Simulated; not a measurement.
The gradient vanishes at this geometry of B7 (point group C2v).

```xyz
7

B      1.7423     0.3724     0.0000
B      1.5384     1.8493     0.0000
B      0.1793     1.0916     0.0000
B     -1.1043     0.0652     0.0000
B     -2.1426    -1.0941     0.0000
B     -0.7466    -1.6176     0.0000
B      0.5333    -0.6669     0.0000
```
Charge 0, spin multiplicity 2.

Task: Is this stationary point a minimum or a saddle point for PBE0-D3(BJ)/def2-TZVP, unrestricted? Give the evidence from the Hessian.

Result: Minimum. Vibrational wavenumbers (cm⁻¹): 53, 189, 390, 402, 450, 455, 475, 589, 646, 823, 1048, 1180, 1295, 1355, 1382. The finite-difference Hessian keeps the D3 coordination weights fixed. Another start of this set ends 118.5 kJ/mol lower at this level (three-dimensional, 12 bonds (6 B with 3 neighbours, 1 B with 6 neighbours); C2v). <S²> is 0.95 against 0.75 for a pure state. The multiplicity was held at 2; other spin states were not compared, and one may lie lower.
